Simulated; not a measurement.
Calculated with an electronic-structure code (gas phase, PBE0-D4/def2-TZVP geometries, no zero-point term in ΔE). CCSD(T)/CBS adds triple-zeta CCSD(T) − MP2 to the extrapolated MP2 energy (def2 sets, frozen cores). DFT in def2-TZVPP. B3LYP here is the variant with VWN-RPA as its local correlation; programs differ in this. For Sc outer-core shells are correlated without core-valence functions, which leaves a few kJ/mol of doubt a bond. Scalar relativity is left out up to krypton. One conformer a species, not always the lowest.

Consider the redistribution: `[CH3][Sc]([CH3])[OH]` + `CO[Si](C)(N)F` → `[CH3][Sc]([CH3])[NH2]` + `CO[Si](C)(O)F`.

Problem. Is it downhill or uphill in electronic energy at CCSD(T)/CBS, and by how much? (Estimate.)

Solution. Computed: Uphill: ΔE = +27.2 kJ/mol.

Problem. What do these levels give: r2SCAN-D4, B3LYP-D4, B2PLYP, r2SCAN, B3LYP, SCS-MP2/def2-TZVPP? (Estimate.)

Solution. The program gave: r2SCAN-D4 21.6, B3LYP-D4 24.3, B2PLYP 25.8, r2SCAN 21.4, B3LYP 23.2, SCS-MP2/def2-TZVPP 27.8 kJ/mol.

Largest T1 diagnostic among the species: 0.013.

Wall times of runs on species here: PBE0-D4/def2-TZVP vibrational analysis (2 runs), 1.8 to 2.8 min each. They ran on 4 threads of Arm Neoverse V1 or Arm Neoverse V2. Shared hosts; development build.
